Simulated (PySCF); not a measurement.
Electrostatic solvation of a mixed set.

All values: PBE0/pcSseg-1 (PySCF, non-relativistic), each on one gas-phase PBE0-D3(BJ)/def2-SVP geometry that isn't relaxed in the solvent. The solvent is an IEF-PCM continuum (van der Waals radii × 1.2). The model holds no explicit solvent molecules, cavitation or dispersion. Spin–orbit coupling is left out although an atom past zinc is present.

Question: Order them by E(solvent) − E(gas) in chloroform (ε = 4.711), most negative first (kJ/mol).
A. `C([C@H]1[Si@@H](C1)Br)(F)(F)F`
B. `BB(C)C`
C. `[CH2:1]=[C:2]([F:3])[C:4]([F:5])([F:6])[C:7]([F:8])([F:9])[F:10]` with C1–C2–C4–F5 -124°

Answer: A (-9.3), C (-7.0), B (-2.8).

| SMILES | charge | ΔE (kJ/mol) | polarisation term (kJ/mol) | HOMO shift (eV) | dipole gas (D) | dipole solvent (D) | atoms |
| --- | --- | --- | --- | --- | --- | --- | --- |
| FC(F)(F)[C@@H]1C[Si@H]1Br | 0 | -9.3 | -9.9 | +0.20 | 1.76 | 1.93 | 12 |
| C=C(F)C(F)(F)C(F)(F)F | 0 | -7.0 | -7.7 | +0.19 | 2.08 | 2.47 | 12 |
| BB(C)C | 0 | -2.8 | -2.9 | +0.08 | 0.74 | 0.88 | 12 |

The polarisation term is half the interaction of the solute with the induced surface charges.

Cost: 6 timed runs behind this (PBE0/pcSseg-1 NMR shielding; inputs of 12 atoms) needed 5 to 62 s of wall time each (median 20 s), on one thread (processor not recorded).
